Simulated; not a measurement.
All-electron atom: Cm II in [Rn] 5f7 7p2 (not the ground configuration). All-electron calculation, scalar-relativistic Kohn-Sham, BLYP, spin-polarised, spherical densities, finite nucleus; open shells are filled with parallel spins first (spin-orbit coupling, left out, can overturn this in heavy ions); Fermi nuclear charge, rms radius 5.8153 fm. Program: a radial shooting solver on a logarithmic mesh with Libxc functionals.

Normalised radial functions P(r) = r R(r), r in bohr:

| r | 6s down | 6p up | 7p up |
|---|---|---|---|
| 0.001382 | 0.0929 | 0.0044 | 0.0015 |
| 0.001918 | 0.1096 | 0.0074 | 0.0025 |
| 0.002642 | 0.1251 | 0.0122 | 0.0041 |
| 0.003638 | 0.1365 | 0.0198 | 0.0067 |
| 0.00505 | 0.1391 | 0.0323 | 0.0110 |
| 0.006955 | 0.1254 | 0.0508 | 0.0173 |
| 0.009655 | 0.0863 | 0.0781 | 0.0265 |
| 0.0133 | 0.0180 | 0.1126 | 0.0382 |
| 0.01846 | -0.0779 | 0.1505 | 0.0511 |
| 0.02542 | -0.1702 | 0.1744 | 0.0592 |
| 0.035 | -0.2063 | 0.1574 | 0.0534 |
| 0.04859 | -0.1188 | 0.0661 | 0.0224 |
| 0.06692 | 0.0909 | -0.0915 | -0.0312 |
| 0.0929 | 0.2797 | -0.2295 | -0.0779 |
| 0.1279 | 0.1891 | -0.1786 | -0.0603 |
| 0.1762 | -0.1918 | 0.1023 | 0.0352 |
| 0.2446 | -0.3952 | 0.3344 | 0.1133 |
| 0.3368 | 0.0214 | 0.1191 | 0.0382 |
| 0.4675 | 0.5574 | -0.3786 | -0.1301 |
| 0.6439 | 0.2738 | -0.4230 | -0.1352 |
| 0.8867 | -0.6041 | 0.1926 | 0.0848 |
| 1.231 | -1.0442 | 0.8267 | 0.2675 |
| 1.695 | -0.7534 | 0.8743 | 0.1539 |
| 2.353 | -0.2876 | 0.5026 | -0.1969 |
| 3.24 | -0.0590 | 0.1710 | -0.4992 |
| 4.498 | -0.0050 | 0.0305 | -0.5396 |
| 6.195 | -0.0002 | 0.0025 | -0.3194 |
| 8.531 | 0.0000 | 0.0001 | -0.1022 |
| 11.84 | 0.0000 | 0.0000 | -0.0149 |

6s down: eigenvalue -64.016 eV, 5 radial nodes at r = 0.0142, 0.0591, 0.152, 0.333, 0.715 bohr, <r> = 1.35 bohr, 90 % of the charge inside 1.92 bohr. 6p up: eigenvalue -37.247 eV, 4 radial nodes at r = 0.0562, 0.159, 0.365, 0.817 bohr, <r> = 1.65 bohr, 90 % of the charge inside 2.38 bohr. 7p up: eigenvalue -7.464 eV, 5 radial nodes at r = 0.0562, 0.159, 0.363, 0.799, 1.98 bohr, <r> = 4.40 bohr, 90 % of the charge inside 6.27 bohr.

Timing: the run behind this took 0.38 s (wall time) on one thread (processor not recorded).
